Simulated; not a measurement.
The numbers below are computed, except where a source is named.
Cm XIX, 78 electrons, occupied as [Xe] 4f14 5d10.

Code: a radial shooting solver on a logarithmic mesh with Libxc functionals. Model: non-relativistic Kohn-Sham, LB94 model potential, spin-polarised, spherical densities, point nucleus; relativity is left out, which matters for an element this heavy.

Energy parts (eV):
| part | energy |
|---|---|
| kinetic | 771188.37 |
| electron-nucleus | -1799975.89 |
| Hartree | 270963.25 |
(The LB94 potential has no energy functional, so no total or exchange-correlation energy is given.)

Orbitals (lengths in bohr, moments of r in powers of bohr; <r^-3> diverges for s and p1/2; r(max) is where P^2 peaks; r(90%) holds 90 % of the orbital's charge):
orbital	occ.	eigenvalue (eV)	<r^4>	<r^-3>	r(90%)	r(max)
1s	2	-110359.1	2.751e-07	-	0.0279	0.01046
2s	2	-19630.43	0.00004271	-	0.101	0.05648
2p	6	-19040.58	0.00002638	32270	0.0892	0.04368
3s	2	-5300.846	0.001350	-	0.237	0.1522
3p	6	-5007.597	0.001165	7378	0.229	0.1425
3d	10	-4457.482	0.0007362	1350	0.205	0.1108
4s	2	-1639.851	0.02519	-	0.490	0.3303
4p	6	-1501.764	0.02559	1940	0.493	0.3266
4d	10	-1243.399	0.02580	329.4	0.496	0.3132
4f	14	-884.5496	0.02413	87.72	0.490	0.2622
5s	2	-626.3565	0.3801	-	0.963	0.6632
5p	6	-569.9424	0.4362	521.3	0.998	0.6792
5d	10	-469.0591	0.5915	78.94	1.08	0.7154

The highest occupied level is 5d at -469.06 eV. The density falls to 0.001 e/bohr^3 at r = 1.82 bohr. For comparison, the ionisation energy in NIST's Atomic Spectra Database is 460 eV (theoretical). In exact Kohn-Sham theory the highest level is minus the ionisation energy, but local and semilocal functionals leave it too shallow, through self-interaction and a potential that decays too fast; potentials with the right tail come closer. Summed over all electrons, <r^2> = 15.37 bohr^2, which gives a Langevin (diamagnetic) susceptibility term of -12.2 x 10^-6 cm^3/mol.

Time and hardware: the calculation behind this took 0.27 s on one thread (processor not recorded).
